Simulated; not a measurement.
Q: The mean radii <r> (bohr) of the occupied orbitals of an atom or ion are listed with their occupations. Method: non-relativistic Kohn-Sham, PBE, spin-polarised, spherical densities, point nucleus; computed with a radial shooting solver on a logarithmic mesh with Libxc functionals.

orbital  occ.      <r>
1s down     1  0.01481
1s up       1  0.01481
2s up       1  0.06175
2s down     1  0.06174
2p up       3  0.05200
2p down     3  0.05200
3s up       1   0.1515
3s down     1   0.1514
3p up       3   0.1432
3p down     3   0.1431
3d up       5   0.1236
3d down     5   0.1234
4s up       1   0.3034
4s down     1   0.3039
4p up       3   0.2993
4p down     3   0.2998
4d up       5   0.2878
4d down     5   0.2885
4f up       6   0.2613

Name the element and its charge. Open shells, if any, are filled with parallel spins first.

A: Z = 102, nobelium, charge +50: No50+ in [Kr] 4d10 4f6. The 1s radius gives Z: for a bare nucleus <r> = 1.5/Z, 0.01471 bohr for Z = 102, and screening makes it slightly larger (0.01481 here). The occupations add up to 52, and the charge is Z minus that.

Cost: the run behind this took 0.15 s of wall time on one thread (processor not recorded).
